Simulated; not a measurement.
A set of 12 reactions (ligand exchange), with CCSD(T)/CBS values in kJ/mol:

```tsv
reaction	ΔE
`F/C=C/[SiH3]` + `[OH][Al]([OH])[Br]` → `[OH][Al]([Br])[O][SiH3]` + `C=CF`	-99.8
`C#C[SiH2]F` + `N[SiH2]S` → `N[SiH2]S[SiH2]F` + `C#C`	-36.6
`[SiH3][C@H]1[O][Ge@@H]1[Cl]` + `O[SiH](Br)O[SiH3]` → `[SiH3]O[SiH](Br)O[SiH3]` + `[Cl][GeH]1[CH2][O]1`	-104.3
`BNCC` + `[SiH3][SiH2][SeH]` → `B[Se][SiH2][SiH3]` + `CCN`	66.3
`N=C([SiH3])Cl` + `CC#CS` → `CC#CS[SiH3]` + `N=CCl`	-52.8
`F/C=C/[SiH3]` + `SC1CO1` → `[SiH3]SC1CO1` + `C=CF`	-51.2
`C#CS[SiH3]` + `C#C[SeH]` → `C#C[Se][SiH3]` + `C#CS`	-5.5
`F[SiH](Cl)[NH][GeH2][Cl]` + H₂S → `[SH][GeH2][Cl]` + `N[SiH](F)Cl`	-24.1
`[OH][Mg][F]` + H₂S → `[F][Mg][SH]` + H₂O	-14.6
`O/C=C/[SiH2][SiH3]` + `N[AsH2]` → `[SiH3]N[AsH2]` + `O/C=C/[SiH3]`	-60.2
`C[SiH](O)P` + `N[SiH3]` → `[SiH3]NP` + `C[SiH2]O`	40.4
`C=N[SiH]([SiH3])Cl` + `N[SiH](F)Br` → `F[SiH](Br)N[SiH3]` + `C=N[SiH2]Cl`	-54.7
```

Program: an electronic-structure code. Geometries: PBE0-D4/def2-TZVP. ΔE: electronic, gas phase. CCSD(T)/CBS adds triple-zeta CCSD(T) − MP2 to the extrapolated MP2 energy (def2 sets, frozen cores). This one scheme is used for every species. Double bonds are as drawn, so ΔE can hold a change between cis and trans. DFT in def2-TZVPP. B3LYP here is the variant with VWN-RPA as its local correlation; programs differ in this. For As, Br, Ge, Mg, Se outer-core shells are correlated without core-valence functions, which leaves a few kJ/mol of doubt a bond. Scalar relativity is left out up to krypton. Each species was taken in one conformer, which may not be the lowest.

**Question.** Give the mean, mean absolute and largest difference (level minus CCSD(T)/CBS, kJ/mol) for: PBE-D4, PBE0-D4, ωB97X-V, ωB97M-V, PBE, r2SCAN, PBE0, B3LYP, MP2/def2-TZVPP, SCS-MP2/def2-TZVPP, CCSD(T)/def2-TZVPP, MP2/def2-QZVPP, HF/CBS(def2), CCSD/CBS(def2). (Estimate.)

**Answer.** Computed: 
```json
{"level": "PBE-D4", "mean": "5.8", "mean absolute": "9.3", "largest": "22.7"}
{"level": "PBE0-D4", "mean": "2.6", "mean absolute": "6.9", "largest": "15.7"}
{"level": "ωB97X-V", "mean": "1.0", "mean absolute": "2.3", "largest": "5.9"}
{"level": "ωB97M-V", "mean": "0.1", "mean absolute": "2.3", "largest": "7.9"}
{"level": "PBE", "mean": "6.3", "mean absolute": "10.0", "largest": "22.4"}
{"level": "r2SCAN", "mean": "2.4", "mean absolute": "4.2", "largest": "-10.2"}
{"level": "PBE0", "mean": "3.1", "mean absolute": "7.3", "largest": "15.5"}
{"level": "B3LYP", "mean": "1.7", "mean absolute": "5.1", "largest": "-12.3"}
{"level": "MP2/def2-TZVPP", "mean": "-1.4", "mean absolute": "2.5", "largest": "-8.9"}
{"level": "SCS-MP2/def2-TZVPP", "mean": "-1.6", "mean absolute": "5.2", "largest": "-10.5"}
{"level": "CCSD(T)/def2-TZVPP", "mean": "0.9", "mean absolute": "1.5", "largest": "3.6"}
{"level": "MP2/def2-QZVPP", "mean": "-2.0", "mean absolute": "2.6", "largest": "-9.2"}
{"level": "HF/CBS(def2)", "mean": "-7.3", "mean absolute": "11.9", "largest": "-26.1"}
{"level": "CCSD/CBS(def2)", "mean": "-0.9", "mean absolute": "1.9", "largest": "-3.9"}
```

The largest T1 diagnostic in the set is 0.014, for `B[Se][SiH2][SiH3]` (customary mark 0.02).

CCSD(T)/CBS is a level of theory with its own doubt, and the functionals carry their triple-zeta basis error, so these figures describe this set and don't rank the functionals.

Wall-clock times of runs on species here (3 to 13 atoms): PBE-D4/def2-TZVPP single point (45 runs), 0.2 to 8 s each on 2 to 4 threads, plus one NVIDIA H100 GPU for 2 of the runs; B97M-V/def2-TZVPP single point (35 runs), 0.55 to 19 s each on 2 to 4 threads; wB97M-V/def2-TZVPP single point (45 runs), 0.55 to 22 s each on 2 to 4 threads, plus one NVIDIA H100 GPU for 2 of the runs; CCSD(T)/def2-QZVPP single point (10 runs), 1.4 s to 2.2 min each on 2 to 4 threads, plus one NVIDIA H100 GPU for 3 of the runs; PBE0-D4/def2-TZVP relaxation (45 runs), 0.6 s to 4.5 min each on 2 to 4 threads, plus one NVIDIA H100 GPU for 2 of the runs; PBE0-D4/def2-TZVP vibrational analysis (35 runs), 0.8 s to 4.4 min each on 2 to 4 threads. They ran on various AMD EPYC, Arm Neoverse and Intel Xeon processors (where recorded). Some hosts and some GPUs were shared, so the times are rough. The program was a development build.
